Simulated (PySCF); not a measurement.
PySCF input:

```python
from pyscf import gto, scf, dft

mol = gto.M(
    atom='''
    Si    0.04795596    0.02239822   -0.00038410
    O     0.14132146    1.57415508    0.00285608
    O     1.38467379   -0.78924927   -0.01488761
    O    -1.33821411   -0.78587918    0.01029301
    H    -2.17363263   -0.30578822    0.01928553
    ''',
    basis='def2-tzvpd',
    charge=0,
    spin=1,
    verbose=4,
)

mf = dft.UKS(mol, xc='m062x').density_fit(auxbasis='def2-universal-jkfit')
mf.grids.level = 4
mf.conv_tol = 1e-9
mf.max_cycle = 100
mf.max_memory = 1500
mf.kernel()
if not mf.converged:
    mf = mf.newton()
    mf.kernel(mf.make_rdm1())
for _ in range(2):
    mo, _, stable, _ = mf.stability(return_status=True)
    if stable:
        break
    mf.kernel(mf.make_rdm1(mo, mf.mo_occ))
mf.analyze()
```

**Question.** Which total energy does the run end on?

**Answer.** -515.79416 Eh (M06-2X/def2-TZVPD).

It need not be the lowest isomer of its formula.
